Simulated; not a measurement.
Charge is removed step by step from the 4s1/2 level of Cf+, starting from [Rn] 5f10 7s1. Method: Dirac Kohn-Sham, LDA (Slater exchange, Perdew-Wang correlation), spin-unpolarised, spherical densities, finite nucleus; open shells are shared between the two j in proportion to 2j + 1; Fermi nuclear charge, rms radius 5.84 fm (estimated from 0.836 A^(1/3) + 0.57 fm); computed with a radial shooting solver on a logarithmic mesh with Libxc functionals.

| removed (e) | E - E(0) (eV) | eigenvalue (eV) | E minus straight line (eV) |
|---|---|---|---|
| 0 | 0.000 | -1760.5 | 0.000 |
| 0.25 | 441.36 | -1770.4 | -3.797 |
| 0.5 | 885.21 | -1780.5 | -5.094 |
| 0.75 | 1331.6 | -1790.8 | -3.843 |
| 1 | 1780.6 | -1801.2 | 0.000 |

Removing the whole electron costs 1780.6 eV by Delta-SCF, against 1760.5 eV from minus the eigenvalue at the starting occupation. Slater's transition state (half an electron removed) gives 1780.5 eV. Integrating minus the eigenvalue over the occupation (Janak's theorem) gives 1780.6 eV. The mean slope of the eigenvalue, de/dn, is 40.7 eV per electron.

Cost: 5 timed runs behind this took 0.18 to 0.2 s of wall time each (median 0.18 s), on one thread (processor not recorded).
